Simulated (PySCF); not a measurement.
CH$_{2}$NO, charge -1, singlet, at a GFN2-xTB geometry (a state made from the parent by changing its charge); MP2/6-31G* run with PySCF.

PySCF was given this input:
```python
from pyscf import gto, scf, mp

mol = gto.M(
    atom='''
N     0.89461821   -0.77000683   -0.05385205
C    -0.27414061   -0.22065679    0.04968248
O    -0.64358705    0.97086377    0.00844482
H     1.60645784   -0.03987476   -0.19427966
H    -1.07524524   -1.01304683    0.20559058
''',
    basis='6-31g*',
    charge=-1,
    verbose=4,
)

mf = scf.RHF(mol)
mf.kernel()

pt = mp.MP2(mf)
pt.kernel()
print('E(MP2) = %.10f' % pt.e_tot)
```

Output, abridged:

```
PySCF version 2.14.0

[INPUT] verbose = 4
[INPUT] num. atoms = 5
[INPUT] num. electrons = 24
[INPUT] charge = -1
[INPUT] spin (= nelec alpha-beta = 2S) = 0
[INPUT] symmetry False subgroup None
[INPUT] Mole.unit = angstrom
[INPUT] Symbol           X                Y                Z      unit          X                Y                Z       unit  Magmom
[INPUT]  1 N      0.894618210000  -0.770006830000  -0.053852050000 AA    1.690583402949  -1.455102022745  -0.101765625746 Bohr   0.0
[INPUT]  2 C     -0.274140610000  -0.220656790000   0.049682480000 AA   -0.518050672521  -0.416980900626   0.093886280389 Bohr   0.0
[INPUT]  3 O     -0.643587050000   0.970863770000   0.008444820000 AA   -1.216203261817   1.834666629563   0.015958396971 Bohr   0.0
[INPUT]  4 H      1.606457840000  -0.039874760000  -0.194279660000 AA    3.035765348260  -0.075352375683  -0.367135348974 Bohr   0.0
[INPUT]  5 H     -1.075245240000  -1.013046830000   0.205590580000 AA   -2.031919020342  -1.914381060059   0.388509889990 Bohr   0.0

nuclear repulsion = 64.1336888351851
number of shells = 22
number of NR pGTOs = 89
number of NR cGTOs = 46
basis = 6-31g*
ecp = {}

******** <class 'pyscf.scf.hf.RHF'> ********
method = RHF
initial guess = minao
damping factor = 0
level_shift factor = 0
DIIS = <class 'pyscf.scf.diis.CDIIS'>
diis_start_cycle = 1
diis_space = 8
diis_damp = 0
SCF conv_tol = 1e-09
SCF conv_tol_grad = None
SCF max_cycles = 50
direct_scf = True
direct_scf_tol = 1e-13
Set gradient conv threshold to 3.16228e-05
Initial guess from minao.
init E= -168.586833174451
  HOMO = -0.308885443796813  LUMO = 0.0995328563408453  gap/eV = 11.11363
cycle= 1 E= -168.211341537138  delta_E= 0.375  |g|= 0.716  |ddm|= 2.21
  HOMO = -0.0368695836926156  LUMO = 0.463380434645557  gap/eV = 13.61250
cycle= 2 E= -168.275707840764  delta_E= -0.0644  |g|= 0.472  |ddm|= 0.915
  HOMO = -0.102126377109153  LUMO = 0.479861832444926  gap/eV = 15.83671
cycle= 3 E= -168.316023250933  delta_E= -0.0403  |g|= 0.0512  |ddm|= 0.395
  HOMO = -0.1104915214853  LUMO = 0.47968611766724  gap/eV = 16.05955
cycle= 4 E= -168.316716914572  delta_E= -0.000694  |g|= 0.0234  |ddm|= 0.0739
  HOMO = -0.107278039988937  LUMO = 0.481168776972541  gap/eV = 16.01245
cycle= 5 E= -168.316856719923  delta_E= -0.00014  |g|= 0.00379  |ddm|= 0.033
  HOMO = -0.107079425786014  LUMO = 0.481522240599174  gap/eV = 16.01667
cycle= 6 E= -168.316863031083  delta_E= -6.31e-06  |g|= 0.00124  |ddm|= 0.00892
  HOMO = -0.107230016218609  LUMO = 0.481240693798415  gap/eV = 16.01310
cycle= 7 E= -168.316863856459  delta_E= -8.25e-07  |g|= 0.000402  |ddm|= 0.00367
  HOMO = -0.107144620245514  LUMO = 0.481333515547736  gap/eV = 16.01331
cycle= 8 E= -168.316863969014  delta_E= -1.13e-07  |g|= 0.000154  |ddm|= 0.00117
  HOMO = -0.107149977525351  LUMO = 0.481324288463397  gap/eV = 16.01320
cycle= 9 E= -168.316863987795  delta_E= -1.88e-08  |g|= 4.74e-05  |ddm|= 0.000496
  HOMO = -0.107145325234226  LUMO = 0.481324647931512  gap/eV = 16.01308
cycle= 10 E= -168.316863989855  delta_E= -2.06e-09  |g|= 1.18e-05  |ddm|= 0.000168
  HOMO = -0.10714537813879  LUMO = 0.481324532773754  gap/eV = 16.01308
cycle= 11 E= -168.31686398997  delta_E= -1.15e-10  |g|= 2.18e-06  |ddm|= 3.98e-05
  HOMO = -0.10714540727396  LUMO = 0.481324555555103  gap/eV = 16.01308
Extra cycle  E= -168.316863989972  delta_E= -1.88e-12  |g|= 1.03e-06  |ddm|= 3.16e-06
converged SCF energy = -168.316863989972

******** <class 'pyscf.mp.mp2.RMP2'> ********
nocc = 12, nmo = 46
E(RMP2) = -168.787979855962  E_corr = -0.47111586598993
E(SCS-RMP2) = -168.771640376811  E_corr = -0.454776386839192
E_corr(same-spin) = -0.127572291171604
E_corr(oppo-spin) = -0.343543574818326
E(MP2) = -168.7879798560
```
